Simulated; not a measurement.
The nobelium ion No50+, configuration [Kr] 4d10 4f6. Calculated with a radial shooting solver on a logarithmic mesh with Libxc functionals: Dirac Kohn-Sham, exchange-only PBE, spin-unpolarised, spherical densities, finite nucleus; open shells fill j = l - 1/2 first; Fermi nuclear charge, rms radius 5.9 fm (estimated from 0.836 A^(1/3) + 0.57 fm).

Normalised radial functions P(r) = r R(r) (large component), r in bohr:

r           3d5/2   4f7/2
0.0008982  0.0001  0.0000
0.001142   0.0001  0.0000
0.001452   0.0003  0.0000
0.001831   0.0005  0.0000
0.002327   0.0010  0.0000
0.002958   0.0020  0.0000
0.003761   0.0039  0.0000
0.004781   0.0076  0.0000
0.006078   0.0147  0.0001
0.007726   0.0280  0.0003
0.009822   0.0524  0.0007
0.01249    0.0967  0.0016
0.01587    0.1742  0.0038
0.02018    0.3051  0.0088
0.02545    0.5072  0.0194
0.03235    0.8214  0.0426
0.04113    1.2592  0.0901
0.05228    1.8030  0.1813
0.06646    2.3725  0.3445
0.08449    2.8126  0.6097
0.1074     2.9314  0.9903
0.1365     2.6063  1.4501
0.1736     1.9051  1.8745
0.2207     1.0944  2.0859
0.2783     0.4828  1.9463
0.3538     0.1441  1.4570
0.4497     0.0272  0.8280
0.5717     0.0029  0.3319
0.7268     0.0001  0.0846
0.9239     0.0000  0.0120

3d5/2: eigenvalue -6936.7 eV, 0 radial nodes, <r> = 0.123 bohr, 90 % of the charge inside 0.189 bohr. 4f7/2 (empty): eigenvalue -2685.8 eV, 0 radial nodes, <r> = 0.265 bohr, 90 % of the charge inside 0.395 bohr.

Run time: the calculation behind this needed 0.12 s of wall time on one thread (processor not recorded).
